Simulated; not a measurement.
The numbers below are computed, except where a source is named.
Md, configuration [Hg] 5f13.25 6p5.75 7s2 (fractional occupations, a model configuration). Level of theory: Dirac Kohn-Sham, HCTH/407, spin-unpolarised, spherical densities, finite nucleus; open shells are shared between the two j in proportion to 2j + 1; Fermi nuclear charge, rms radius 5.89 fm (estimated from 0.836 A^(1/3) + 0.57 fm) (a radial shooting solver on a logarithmic mesh with Libxc functionals).

Radial electron density D(r) = 4 pi r^2 rho(r):

```
   r/bohr * D(r) (the largest magnitude, 197, reaches the edge; | marks zero)
 0.002706 |                             *
 0.003787 |                                     *
 0.005299 |                                           *
 0.007475 |                                             *
  0.01046 |                                           *
  0.01464 |                                       *
  0.02065 |                                          *
  0.02889 |                                                   *
  0.04075 |                                                      *
  0.05703 |                                              *
   0.0798 |                                                *
   0.1126 |                                                     *
   0.1575 |                                      *
   0.2204 |                                       *
   0.3109 |                                  *
   0.4351 |                *
   0.6088 |              *
   0.8588 |         *
    1.202 |    *
    1.682 | *
    2.372 |*
    3.319 *
    4.645 *
    6.552 *
    9.169 *
    12.83 *
```

D(r) has 4 maxima, at r = 0.00730, 0.0367, 0.104, 0.251 bohr, and minima at 0.0157, 0.0643, 0.180 bohr, inside which lie 2.13, 10.76, 30.28 electrons.

The run behind this needed 0.26 s of wall time on one thread (processor not recorded).
